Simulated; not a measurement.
A set of 12 reactions (redistribution), with CCSD(T)/CBS values in kJ/mol:

| reaction | ΔE |
| --- | --- |
| `CO[Si](O)(F)F` + `B[SiH2][CH2][AlH][CH3]` → `B[Si](O)(F)OC` + `[CH3][AlH][CH2][SiH2]F` | 18.7 |
| `[SiH3]OB1N[SiH2]1` + `FC[SiH](F)Cl` → `FCB1N[SiH2]1` + `F[SiH](Cl)O[SiH3]` | -38.0 |
| `C[SiH](O)O[SiH3]` + `C[SiH2]N[SiH2]Cl` → `[SiH3][SiH2]N[SiH2]Cl` + `CO[SiH](C)O` | 213.2 |
| `C[NH][GaH][CH3]` + `O[CH]([AlH2])[SiH3]` → `C[NH][GaH2]` + `C[C](O)([AlH2])[SiH3]` | 36.5 |
| `O[SiH]([SiH3])O[SiH3]` + `NCBF` → `N[Si](O)([SiH3])O[SiH3]` + `CBF` | -170.7 |
| `O=C[SiH2]BO` + `[NH2][GaH][AlH2]` → `[NH2][GaH][SiH2]C=O` + `O[BH][AlH2]` | 39.4 |
| `C[BH][AlH][OH]` + `O=C[SiH2]Cl` → `CB[SiH2]Cl` + `O=[CH][AlH][OH]` | -18.0 |
| `C=COB(O)O` + `C[Se][InH2]` → `C[Se]B(O)O` + `C=C[O][InH2]` | 126.8 |
| `C[SiH2]BO[SiH3]` + `O[SiH2]C(F)Br` → `O[SiH2]BO[SiH3]` + `C[SiH2]C(F)Br` | 1.7 |
| `C[SiH](O)Cl` + `[OH][GeH2][O][SiH3]` → `C[SiH](O)[O][GeH2][OH]` + `[SiH3]Cl` | -13.8 |
| `CO[Si](O)(F)F` + `BN(C)[SiH2]C` → `CO[Si](C)(O)F` + `BN(C)[SiH2]F` | -0.1 |
| `F[SiH2]N[SiH2]Cl` + `O[SiH](O)CCl` → `ClC[SiH2]Cl` + `O[SiH](O)N[SiH2]F` | -9.8 |

Program: an electronic-structure code. Geometries: PBE0-D4/def2-TZVP. ΔE: electronic, gas phase. CCSD(T)/CBS is the MP2 limit (def2-TZVPP, def2-QZVPP) plus CCSD(T) − MP2 in def2-TZVPP, frozen cores. This one scheme is used for every species. DFT in def2-TZVPP. def2 core potentials past Kr. For Br, Ga, Ge, In, Se outer-core shells are correlated without core-valence functions, which leaves a few kJ/mol of doubt a bond. Scalar relativity is left out up to krypton. One conformer a species, not always the lowest.

Q: Give the mean, mean absolute and largest difference (level minus CCSD(T)/CBS, kJ/mol) for: r2SCAN-D4, ωB97X-V, B2PLYP, PBE, r2SCAN, HF/def2-TZVPP, MP2/def2-TZVPP, SCS-MP2/def2-TZVPP, CCSD/def2-TZVPP, CCSD(T)/def2-TZVPP, HF/def2-QZVPP, MP2/def2-QZVPP, SCS-MP2/def2-QZVPP, CCSD/CBS(def2). (Best estimate.)

A: the program gave:
```json
{"level": "r2SCAN-D4", "mean": "-0.7", "mean absolute": "2.3", "largest": "-7.7"}
{"level": "ωB97X-V", "mean": "-1.4", "mean absolute": "3.1", "largest": "-10.2"}
{"level": "B2PLYP", "mean": "0.0", "mean absolute": "2.2", "largest": "-8.0"}
{"level": "PBE", "mean": "-1.6", "mean absolute": "6.3", "largest": "-29.6"}
{"level": "r2SCAN", "mean": "-0.5", "mean absolute": "1.9", "largest": "-7.5"}
{"level": "HF/def2-TZVPP", "mean": "3.0", "mean absolute": "7.2", "largest": "29.4"}
{"level": "MP2/def2-TZVPP", "mean": "0.1", "mean absolute": "1.9", "largest": "10.7"}
{"level": "SCS-MP2/def2-TZVPP", "mean": "0.1", "mean absolute": "2.0", "largest": "8.6"}
{"level": "CCSD/def2-TZVPP", "mean": "0.5", "mean absolute": "1.1", "largest": "5.9"}
{"level": "CCSD(T)/def2-TZVPP", "mean": "-0.1", "mean absolute": "1.3", "largest": "-3.4"}
{"level": "HF/def2-QZVPP", "mean": "3.2", "mean absolute": "7.6", "largest": "28.5"}
{"level": "MP2/def2-QZVPP", "mean": "0.2", "mean absolute": "2.4", "largest": "13.5"}
{"level": "SCS-MP2/def2-QZVPP", "mean": "0.2", "mean absolute": "2.4", "largest": "11.5"}
{"level": "CCSD/CBS(def2)", "mean": "0.6", "mean absolute": "1.5", "largest": "5.4"}
```

The largest T1 diagnostic in the set is 0.017, for `C=C[O][InH2]` (customary mark 0.02).

CCSD(T)/CBS is a level of theory with its own doubt, and the functionals carry their triple-zeta basis error, so these figures describe this set and don't rank the functionals.

Wall times of runs on species here (5 to 15 atoms): PBE0-D4/def2-TZVPP single point (47 runs), 0.7 to 14 s each on 2 to 4 threads, plus one NVIDIA H100 GPU for 6 of the runs; r2SCAN-D4/def2-TZVPP single point (47 runs), 1.2 to 18 s each on 2 to 4 threads, plus one NVIDIA H100 GPU for 6 of the runs; MP2/def2-QZVPP single point (43 runs), 3.4 to 58 s each on 2 to 4 threads, plus one NVIDIA H100 GPU for 9 of the runs; CCSD(T)/def2-QZVPP single point (3 runs), 14 to 24 s each on 2 threads, plus one NVIDIA H100 GPU for 2 of the runs; CCSD(T)/def2-TZVPP single point (47 runs), 2.6 s to 20 min each on 2 to 4 threads, plus one NVIDIA H100 GPU for 10 of the runs; PBE0-D4/def2-TZVP vibrational analysis (25 runs), 13 s to 7.5 min each on 2 to 4 threads, plus one NVIDIA H100 GPU for 2 of the runs. They ran on various AMD EPYC, Arm Neoverse and Intel Xeon processors (where recorded). Some hosts and some GPUs were shared, so the times are rough. The program was a development build.
